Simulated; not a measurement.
A set of 12 reactions (hydrogenolysis), with CCSD(T)/CBS values in kJ/mol:

```
                                                  reaction     ΔE
           `C[CH2][InH][SH]` + H₂ → `[CH3][InH][SH]` + CH₄  -77.9
             `BC(=C)[O][InH2]` + H₂ → `C=C[O][InH2]` + BH₃    6.5
`B[CH2][Al]([CH3])[SiH3]` + H₂ → `B[CH2][AlH][CH3]` + SiH₄  -12.3
                 `C=NC(F)[SiH3]` + H₂ → `C=NC[SiH3]` + H–F  -95.5
       `O[SiH2]C#C[SiH2]F` + H₂ → `C#C[SiH2]O` + `F[SiH3]`   21.8
             `N/C=[CH]\[InH2]` + H₂ → `C=[CH][InH2]` + NH₃  -50.1
                   `FCC(F)OC(F)F` + H₂ → `FCOC(F)CF` + H–F  -60.3
                       `C=C[S][GeH3]` + H₂ → GeH₄ + `C=CS`   25.1
             `C[CH2][InH][SH]` + H₂ → `C[CH2][InH2]` + H₂S   96.5
                      `CC(O)(Cl)CF` + H₂ → `CC(O)CF` + HCl  -59.8
               `CC[Si](O)(F)F` + H₂ → `C[Si](O)(F)F` + CH₄  -80.4
                      `BrCC(Br)Br` + H₂ → `CC(Br)Br` + HBr  -78.5
```

Isolated molecules relaxed with PBE0-D4/def2-TZVP; ΔE leaves out vibrations. CCSD(T)/CBS adds triple-zeta CCSD(T) − MP2 to the extrapolated MP2 energy (def2 sets, frozen cores). This one scheme is used for every species. DFT in def2-TZVPP. B3LYP here is the variant with VWN-RPA as its local correlation; programs differ in this. Elements past krypton have def2 core potentials. For Br, Ge, In outer-core shells are correlated without core-valence functions, which leaves a few kJ/mol of doubt a bond. Scalar relativity is left out up to krypton. One conformer a species, not always the lowest.

**Question.** Give the mean, mean absolute and largest difference (level minus CCSD(T)/CBS, kJ/mol) for: PBE-D4, PBE0-D4, ωB97X-V, ωB97M-V, B2PLYP, PBE, r2SCAN, PBE0, B3LYP, MP2/def2-TZVPP, CCSD/def2-TZVPP, HF/def2-QZVPP, MP2/def2-QZVPP, SCS-MP2/def2-QZVPP. (Estimate.)

**Answer.** Computed: 
| level | mean | mean absolute | largest |
| --- | --- | --- | --- |
| PBE-D4 | 7.9 | 8.2 | 21.6 |
| PBE0-D4 | 2.1 | 4.8 | 13.8 |
| ωB97X-V | -0.3 | 6.6 | 15.7 |
| ωB97M-V | -0.3 | 5.9 | 13.6 |
| B2PLYP | -3.4 | 6.4 | -9.6 |
| PBE | 2.8 | 7.4 | 16.6 |
| r2SCAN | 4.7 | 7.7 | 19.9 |
| PBE0 | -2.4 | 7.0 | -10.9 |
| B3LYP | -6.7 | 10.6 | -14.7 |
| MP2/def2-TZVPP | 2.6 | 3.9 | 6.9 |
| CCSD/def2-TZVPP | -6.7 | 7.3 | -13.7 |
| HF/def2-QZVPP | -20.6 | 22.1 | -34.0 |
| MP2/def2-QZVPP | 3.4 | 5.1 | 8.6 |
| SCS-MP2/def2-QZVPP | -1.3 | 2.0 | -9.4 |

The largest T1 diagnostic in the set is 0.017, for `C=C[O][InH2]` (customary mark 0.02).

CCSD(T)/CBS is a level of theory with its own doubt, and the functionals carry their triple-zeta basis error, so these figures describe this set and don't rank the functionals.

Wall times of runs on species here (2 to 15 atoms): PBE-D4/def2-TZVPP single point (34 runs), 0.1 to 4.6 s each on 2 to 4 threads, plus one NVIDIA H100 GPU for one of the runs; B97M-V/def2-TZVPP single point (33 runs), 0.15 to 17 s each on 2 to 4 threads; MP2/def2-QZVPP single point (21 runs), 4.6 to 39 s each on 2 to 4 threads, plus one NVIDIA H100 GPU for 2 of the runs; PBE0-D4/def2-TZVP vibrational analysis (33 runs), 0.15 s to 3.8 min each on 2 to 4 threads, plus one NVIDIA H100 GPU for 2 of the runs. They ran on various AMD EPYC, Arm Neoverse and Intel Xeon processors (where recorded). Some hosts and some GPUs were shared with other jobs. The program was a development build.
